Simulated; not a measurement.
Db4+, configuration [Rn] 5f14 6d1. All-electron calculation, Dirac Kohn-Sham, BLYP, spin-unpolarised, spherical densities, point nucleus; open shells fill j = l - 1/2 first. Program: a radial shooting solver on a logarithmic mesh with Libxc functionals.

Spin-orbit splittings of the eigenvalues, e(l+1/2) - e(l-1/2), with zeta = 2 splitting/(2l+1) and mean radii in bohr:

| shell | occ. | splitting (eV) | zeta (eV) | <r> j=l-1/2 | <r> j=l+1/2 |
|---|---|---|---|---|---|
| 2p | 6 | 7595 | 5063 | 0.03589 | 0.04810 |
| 3p | 6 | 1810 | 1207 | 0.1110 | 0.1328 |
| 3d | 10 | 331.9 | 132.7 | 0.1136 | 0.1197 |
| 4p | 6 | 502.0 | 334.7 | 0.2530 | 0.2937 |
| 4d | 10 | 85.88 | 34.35 | 0.2862 | 0.2975 |
| 4f | 14 | 24.52 | 7.007 | 0.2782 | 0.2835 |
| 5p | 6 | 135.8 | 90.56 | 0.5281 | 0.6119 |
| 5d | 10 | 19.71 | 7.882 | 0.6598 | 0.6872 |
| 5f | 14 | 3.356 | 0.9588 | 0.8828 | 0.9076 |
| 6p | 6 | 23.40 | 15.60 | 1.210 | 1.454 |
| 6d | 1 | 1.844 | 0.7377 | 1.924 | 2.015 |
| 7p | 0 | 4.254 | 2.836 | 2.853 | 3.257 |

Time and hardware: the run behind this took 0.38 s on one thread of Intel Xeon Platinum 8259CL. The host was shared with other jobs, which can slow a run.
